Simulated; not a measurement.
A set of 12 reactions (group exchange), with CCSD(T)/CBS values in kJ/mol:

```csv
reaction,ΔE
`B[Si](F)(Cl)O[SiH3]` + `CC(Cl)Cl` → `CC([SiH3])(Cl)Cl` + `B[Si](O)(F)Cl`,114.6
`BC#N` + `CBCN` → `CBC(N)C#N` + BH₃,62.0
`Cl[CH2][AlH][SeH]` + `C[BH][AlH2]` → `[AlH2][BH]C[SeH]` + `[AlH2][CH2]Cl`,157.6
`F[CH]([SiH3])[GeH3]` + `C#CC=C` → `C#C/C=C\[SiH3]` + `F[CH2][GeH3]`,-10.7
`C=CC(=O)Cl` + `C=CC` → `C=C(C)C(=O)Cl` + `C=C`,-0.5
`O[CH](F)[GeH2][F]` + `[CH3][GaH][CH]=O` → `[CH3][GaH][GeH2][F]` + `O=CC(O)F`,-86.6
`BSCO` + `F[SiH2]I` → `B[SiH](F)I` + `OCS`,122.9
`NCN[SiH2]N` + `[AlH2][NH][SiH3]` → `NC[SiH2][NH][AlH2]` + `N[SiH2]N`,-46.2
`C[CH2][AlH][O][SiH3]` + BH₃ → `[BH2][AlH][O][SiH3]` + `CC`,15.5
`O[SiH2]C[SiH](O)O` + `O[SiH2]F` → `O[SiH](O)C[SiH](O)F` + `O[SiH3]`,-17.6
`C[N](C)[ZnH]` + `OC(O)F` → `CC(O)(O)F` + `C[NH][ZnH]`,-61.1
`FC[SiH2]I` + `CF` → `FC[SiH2]CF` + HI,107.8
```

Computed with an electronic-structure code on PBE0-D4/def2-TZVP structures; ΔE is electronic, products minus reactants. CBS: MP2 limit from def2 TZ/QZ plus the TZ coupled-cluster correction, frozen cores. This one scheme is used for every species. DFT in def2-TZVPP. B3LYP here is the variant with VWN-RPA as its local correlation; programs differ in this. def2 core potentials past Kr. For Ga, Ge, I, Se outer-core shells are correlated without core-valence functions, which leaves a few kJ/mol of doubt a bond. Scalar relativity is left out up to krypton. Each species was taken in one conformer, which may not be the lowest. Close contacts that the SMILES don't draw, and that count in the energies: Se···Al 2.75 Å in `[AlH2][BH]C[SeH]`; I···B 2.62 Å in `B[SiH](F)I`.

Task: Give the mean, mean absolute and largest difference (level minus CCSD(T)/CBS, kJ/mol) for: r2SCAN-D4, PBE0-D4, B3LYP-D4, ωB97X-V, ωB97M-V, r2SCAN, PBE0, HF/def2-TZVPP, SCS-MP2/def2-TZVPP, CCSD/def2-TZVPP, CCSD(T)/def2-TZVPP, HF/def2-QZVPP, MP2/def2-QZVPP, MP2/CBS(def2). (Best estimate.)

Result: the program gave:
| level | mean | mean absolute | largest |
| --- | --- | --- | --- |
| r2SCAN-D4 | -0.7 | 2.5 | -5.5 |
| PBE0-D4 | -2.2 | 3.9 | -9.9 |
| B3LYP-D4 | 1.0 | 3.1 | -7.1 |
| ωB97X-V | -0.9 | 2.7 | -7.9 |
| ωB97M-V | -1.1 | 2.2 | -8.2 |
| r2SCAN | -0.5 | 2.7 | -5.6 |
| PBE0 | -1.4 | 4.2 | -9.9 |
| HF/def2-TZVPP | 7.2 | 10.1 | 34.2 |
| SCS-MP2/def2-TZVPP | 1.7 | 3.7 | 7.9 |
| CCSD/def2-TZVPP | 0.3 | 3.0 | -7.8 |
| CCSD(T)/def2-TZVPP | -0.6 | 2.4 | -7.9 |
| HF/def2-QZVPP | 7.5 | 10.2 | 36.6 |
| MP2/def2-QZVPP | 1.2 | 3.0 | 8.2 |
| MP2/CBS(def2) | 1.3 | 3.4 | 11.4 |

The largest T1 diagnostic in the set is 0.015, for `C[NH][ZnH]` (customary mark 0.02).

CCSD(T)/CBS is a level of theory with its own doubt, and the functionals carry their triple-zeta basis error, so these figures describe this set and don't rank the functionals.

Wall times of runs on species here (2 to 14 atoms): PBE0-D4/def2-TZVPP single point (47 runs), 0.35 to 5.5 s each on 2 to 4 threads, plus one NVIDIA H100 GPU for 2 of the runs; r2SCAN-D4/def2-TZVPP single point (47 runs), 0.8 to 7.5 s each on 2 to 4 threads, plus one NVIDIA H100 GPU for 2 of the runs; B97M-V/def2-TZVPP single point (32 runs), 0.9 to 14 s each on 2 to 4 threads; CCSD(T)/def2-QZVPP single point (7 runs), 2.6 s to 4.8 min each on 2 threads, plus one NVIDIA H100 GPU for 2 of the runs; PBE0-D4/def2-TZVP relaxation (47 runs), 2 s to 4.2 min each on 2 to 4 threads, plus one NVIDIA H100 GPU for 2 of the runs; CCSD(T)/def2-TZVPP single point (45 runs), 0.8 s to 16 min each on 2 to 4 threads, plus one NVIDIA H100 GPU for 3 of the runs. They ran on various AMD EPYC, Arm Neoverse and Intel Xeon processors (where recorded). Some hosts and some GPUs were shared, and the program was a development build.
